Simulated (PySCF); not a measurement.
**Spinor energies of Bk⁸⁸⁺ (berkelium, charge +88)**

Start: [He] 2s2 2p5; 2p1/2 filled at m_j = -1/2, +1/2; 2p3/2 filled at m_j = -1/2, +1/2, +3/2. Calculated with PySCF 2.14 in an uncontracted even-tempered set (16 s from 90 bohr⁻², ratio 2.4; 14 p from 120 bohr⁻², ratio 2.4; 5 d from 390 bohr⁻², ratio 2.6; 4 f from 590 bohr⁻², ratio 2.6): generalised Hartree-Fock with the X2C-1e Hamiltonian and a Gaussian nucleus; one run each with spin-orbit coupling (SO) switched off, then screened by Boettger's factors.

```
spinor shell  electrons  ε, spin-free (eV)  ε, screened SO (eV)  weight of nominal j (screened SO)  rms radius, screened SO (bohr)
       1s1/2          2          -142578.9            -142459.6                              1.000                          0.0140
       2s1/2          2           -34775.5             -34741.9                              1.000                          0.0560
       2p1/2          2           -30203.4             -34066.5                              1.000                          0.0465
       2p3/2          3           -30203.4             -28884.7                              1.000                          0.0561
```

```csv
quantity,spin-free,screened SO
E (hartree),-19390.17076,-19533.20149
M_J,3/2,3/2
⟨J²⟩,3.750,3.750
⟨L²⟩,2.000,2.094
⟨S²⟩,0.750,0.844
```

Each row is a mean over spinors that exchange with the open shell spreads, by up to 93.105 eV (2s1/2).

Breit and QED terms are absent; they matter most for the inner s and p1/2 levels.

Densities and radii are taken from the X2C orbitals without a picture-change correction, which distorts them close to the nucleus.

Without spin-orbit coupling the j labels of p, d and f shells carry no meaning; the spin-free column gives the mean over the occupied spinors of each nl shell.

Run times: of two timed runs behind this, the shorter took 3.2 s of wall time and the longer 3.3 s, on one thread of Intel Xeon 6975P-C. The hosts were shared, so the times are rough. Work shared with other runs, such as the integrals, isn't counted.
